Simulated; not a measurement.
`C[CH]([AlH2])[SiH2]F` + `N[SiH3]` → `[AlH2][NH][SiH3]` + `CC[SiH2]F` at 298.15 K and 1 bar (ligand exchange at the Al–C bond).

Gas-phase electronic energies from the program, PBE0-D4/def2-TZVP geometries. CCSD(T)/CBS is the MP2 limit (def2-TZVPP, def2-QZVPP) plus CCSD(T) − MP2 in def2-TZVPP, frozen cores. This one scheme is used for every species. Each species was taken in one conformer, which may not be the lowest. Close contacts that the SMILES don't draw, and that count in the energies: F···Al 2.07 Å in `C[CH]([AlH2])[SiH2]F`.

```
               species  CCSD(T)/CBS energy (Eh)  H − E (kJ/mol)  S (J/(mol·K))
`C[CH]([AlH2])[SiH2]F`               -711.86618           256.5          360.1
             `N[SiH3]`               -346.80422           145.7          264.3
    `[AlH2][NH][SiH3]`               -589.44550           161.8          314.0
           `CC[SiH2]F`               -469.26003           242.2          319.4
```

H − E and S are ideal-gas, rigid-rotor, harmonic terms from PBE0-D4/def2-TZVP, for one conformer and one mirror image of each species. 1 Eh = 2625.50 kJ/mol, R = 8.31446 J/(mol·K).

Task: By hand: ΔE, ΔH, ΔS and ΔG.

Result: ΔE = (-589.44550) + (-469.26003) − (-711.86618) − (-346.80422) = -0.03513 Eh = -92.2 kJ/mol. Δ(H − E) = 161.8 + 242.2 − 256.5 − 145.7 = 1.8, so ΔH = -90.4 kJ/mol. ΔS = 314.0 + 319.4 − 360.1 − 264.3 = 9.0 J/(mol·K). ΔG = -90.4 − 298.15 × (9.0)/1000 = -93.1 kJ/mol.

Task: By hand: the equilibrium constant, and the temperature at which ΔG would vanish if ΔH and ΔS stayed fixed.

Result: log₁₀ K = −ΔG/(RT ln 10) = 16.3. ΔH and −TΔS have one sign here, so there is no such temperature.

The number of gas molecules stays the same, so ΔS is small and ΔH decides. A doubt of 5 kJ/mol in ΔE shifts log₁₀ K by 0.9 here. Other conformers and mirror images would add mixing entropy, several J/(mol·K) or more a flexible species. These are equilibria of isolated gas molecules and say nothing of rates. Largest T1 diagnostic: 0.011 (customary marks: 0.02 for closed shells, 0.045 for open ones).

ΔS is within the doubt of such terms, so its sign, and with it that verdict, could turn.

Wall-clock times of runs on species here (7 to 13 atoms): PBE0-D4/def2-TZVPP single point (4 runs), 0.6 to 3 s each on 2 to 4 threads; PBE0-D4/def2-TZVP relaxation (4 runs), 4 to 31 s each on 2 to 4 threads, plus one NVIDIA H100 GPU for one of the runs; CCSD(T)/def2-TZVPP single point (4 runs), 3.6 s to 2.5 min each on 2 to 4 threads, plus one NVIDIA H100 GPU for one of the runs; PBE0-D4/def2-TZVP vibrational analysis (4 runs), 15 s to 2.7 min each on 2 to 4 threads, plus one NVIDIA H100 GPU for one of the runs. They ran on various AMD EPYC and Arm Neoverse processors (where recorded). Some hosts and some GPUs were shared, and the program was a development build.
